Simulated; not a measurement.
An input meant for the cluster Ga₂H₂⁺ (charge 1, doublet; scaled by 1.05).

```yaml
crystal:
  periodic: [false, false, false]
  atoms:
    - {symbol: Ga, position_ang: [0.458921, 1.124150, -0.153683]}
    - {symbol: Ga, position_ang: [-0.841617, -1.094478, 0.292555]}
    - {symbol: H, position_ang: [-0.528071, -2.787396, 0.007252]}
    - {symbol: H, position_ang: [0.624163, 2.733703, 0.110967]}
basis:
  gaussian: {orbitals: aug-cc-pVDZ, fitting: {mean_field: cc-pVTZ-jkfit}}
total_charge: 1
magnetization: {spin_polarized: true, initial_magnetization: 1}
hamiltonian: {xc: {name: PBE0}}
scf: {omitted_lower_state_checks: [starts]}
relax: {f_tol: 0.001, max_steps: 3}
```

```sh
$ dft run in.yaml --threads 4 --pin off --events-out ev --progress --plain --max-ram 3916MiB
```

Q: Predict how the program answers.

A: The SCF steps converged, but the relaxation ran out of steps. The relaxation is allowed too few steps for its threshold.
```
Functional definition: PBE0
474 factors; integrals over basis functions are off by at most 3.9e-1 eV
mean field evaluation 1: about -104763.4952 eV, gradient 8.3e0 eV
mean field evaluation 2: about -104764.0571 eV, gradient 4.3e0 eV
mean field evaluation 4: about -104764.2672 eV, gradient 2.4e-1 eV
mean field evaluation 8: about -104764.2694 eV, gradient 9.3e-3 eV
mean field -104764.26942694 eV, -3850.0158896676 hartree, gradient 5.9e-5 eV, S^2 0.766312; 0 other end points of the search recorded, 0 dependent functions left out
reference -104764.26945473 eV, -3850.0158906891 hartree; 32, 31 occupied and 58, 59 virtual orbitals, 474 factors
relax step   1: F+E_penalty+E_count = -104764.26942694 eV  Δ(F+E_penalty+E_count) = +0.000e0 eV  max|allowed force component| = 1.515e0 eV/Å  Δτ_max = 0.0000 Å  (27 SCF iters, accepted)
474 factors; integrals over basis functions are off by at most 3.9e-1 eV
mean field evaluation 16: about -104764.3621 eV, gradient 3.3e0 eV
mean field -104764.43902788 eV, -3850.0221223874 hartree, gradient 2.4e-5 eV, S^2 0.763290; 0 other end points of the search recorded, 0 dependent functions left out
reference -104764.43905469 eV, -3850.0221233727 hartree; 32, 31 occupied and 58, 59 virtual orbitals, 474 factors
relax step   2: F+E_penalty+E_count = -104764.43902788 eV  Δ(F+E_penalty+E_count) = -1.696e-1 eV  max|allowed force component| = 7.040e-1 eV/Å  Δτ_max = 0.1599 Å  (33 SCF iters, accepted)
474 factors; integrals over basis functions are off by at most 3.9e-1 eV
mean field -104764.45690094 eV, -3850.0227792103 hartree, gradient 2.8e-5 eV, S^2 0.761766; 0 other end points of the search recorded, 0 dependent functions left out
reference -104764.45692748 eV, -3850.0227801855 hartree; 32, 31 occupied and 58, 59 virtual orbitals, 474 factors
relax step   3: F+E_penalty+E_count = -104764.45690094 eV  Δ(F+E_penalty+E_count) = -1.787e-2 eV  max|allowed force component| = 4.890e-2 eV/Å  Δτ_max = 0.0402 Å  (29 SCF iters, accepted)
Error: geometry relaxation did not converge after 3 steps: max|allowed force component| = 4.89e-2 eV/Å (threshold 1.0e-3). Raise `relax.max_steps` over both its present limit and 3, loosen `relax.f_tol`, or start from a geometry closer to equilibrium. Where this run's directory can be resumed (`checkpoint.write`), a resume goes on for up to `relax.max_steps` more
```

Cost: the run behind this (4 atoms in its input) lasted 4.2 s of wall time on 4 threads of Arm Neoverse V1. The host was shared, and the program was a development build.
